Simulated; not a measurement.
C$_{2}$H$_{6}$BNOS. The species carries charge 0 and has multiplicity 1. The bonds changed during the relaxation, so this is another structure than the one it started from. The geometry is a stationary point of PBE0-D4/def2-TZVP. It is one conformer, not always the lowest.

```xyz
12

C    -1.553   -0.619    1.448
S     0.059   -1.155    0.879
C     0.454    0.050   -0.319
N    -0.233    1.057   -0.694
B     1.863   -0.128   -1.047
O     2.155    0.801   -1.962
H    -2.280   -0.627    0.633
H    -1.871   -1.331    2.208
H    -1.501    0.375    1.897
H     1.409    1.428   -2.000
H    -1.131    1.164   -0.226
H     2.629   -1.015   -0.817
```

**Question.** What is the dipole moment at ωB97M-V/def2-TZVPP? (Estimate.)

**Answer.** The program gave: 3.44 D, with components (-2.86, -0.17, 1.90) D in this frame, pointing from negative to positive charge.

**Question.** And with PBE, r2SCAN, B3LYP? (An estimate is asked.)

**Answer.** The calculation gave: PBE 3.48 D, r2SCAN 3.54 D, B3LYP 3.51 D.

**Question.** Give the Mulliken charges with ωB97M-V, PBE, r2SCAN in def2-TZVPP. (Best estimate.)

**Answer.** Computed: 
```json
{"atom": "C1", "ωB97M-V": "-0.39", "PBE": "-0.28", "r2SCAN": "-0.17"}
{"atom": "S2", "ωB97M-V": "0.02", "PBE": "-0.03", "r2SCAN": "-0.03"}
{"atom": "C3", "ωB97M-V": "0.08", "PBE": "0.04", "r2SCAN": "0.08"}
{"atom": "N4", "ωB97M-V": "-0.34", "PBE": "-0.31", "r2SCAN": "-0.39"}
{"atom": "B5", "ωB97M-V": "0.05", "PBE": "0.08", "r2SCAN": "0.16"}
{"atom": "O6", "ωB97M-V": "-0.25", "PBE": "-0.21", "r2SCAN": "-0.27"}
{"atom": "H7", "ωB97M-V": "0.14", "PBE": "0.12", "r2SCAN": "0.08"}
{"atom": "H8", "ωB97M-V": "0.14", "PBE": "0.12", "r2SCAN": "0.09"}
{"atom": "H9", "ωB97M-V": "0.14", "PBE": "0.12", "r2SCAN": "0.08"}
{"atom": "H10", "ωB97M-V": "0.21", "PBE": "0.21", "r2SCAN": "0.23"}
{"atom": "H11", "ωB97M-V": "0.12", "PBE": "0.14", "r2SCAN": "0.14"}
{"atom": "H12", "ωB97M-V": "0.08", "PBE": "0.01", "r2SCAN": "0.00"}
```

B3LYP here is the variant with VWN-RPA as its local correlation; programs differ in this.

Wall times of runs on this molecule (12 atoms): PBE0-D4/def2-TZVPP single point, 3 s; wB97M-V/def2-TZVPP single point, 11 s; PBE0-D4/def2-TZVP relaxation, 31 s. They ran on 4 threads of Arm Neoverse V2. The hosts were shared with other jobs. The program was a development build.
